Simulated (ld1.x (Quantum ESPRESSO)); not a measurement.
## Transferability test, TM potential for K (Z = 19)

```json
{
  "Element": "K",
  "Generator": "ld1.x (Quantum ESPRESSO) 7.5",
  "Type": "norm-conserving Troullier–Martins (Kleinman–Bylander form)",
  "Functional": "PBE",
  "Relativity": "scalar-relativistic",
  "Frozen core": "[Ne] 3s2",
  "Valence charge": "7",
  "Reference configuration": "3p6 4s1 4p0",
  "Partial waves": "4s (bound): rc 4.20 bohr; 3p (bound): rc 1.50 bohr; 3d channel at 0.1 Ry: rc 4.55 bohr",
  "Local potential": "the d channel",
  "Core correction": "a·sin(br)/r model core, default radius (core density twice the valence density)"
}
```

Energies are relative to the spin-unpolarised reference configuration 3p6 4s1 4p0; without spin polarisation the order of configurations can differ from experiment. Not all tests gave a result: 1 of 4 tests not solved or not reliable. Left out of the table: 3p5 4s1 4p0 (solver errors, printed error -2.5 eV).

```csv
valence configuration,charge,ΔE all-electron (eV),error AE − PS (meV)
3p6 4s0 4p0,+1,4.314,-1.1
3p6 4s0.5 4p0,+0.5,1.641,-1.3
3p6 4s0 4p1,0,1.553,+348
```

Levels in the configuration 3p6 4s0 4p0:

```json
{"level": "3p", "all-electron (eV)": "-24.884", "pseudo (eV)": "-24.827"}
```

Note: ghost state, extra bound levels that the all-electron valence spectrum of the same l lacks: s at -2.78 eV. A true bound ghost makes a file unfit for plane-wave use.

Time and hardware: the run behind this took 0.94 s of wall time on one thread (processor not recorded).
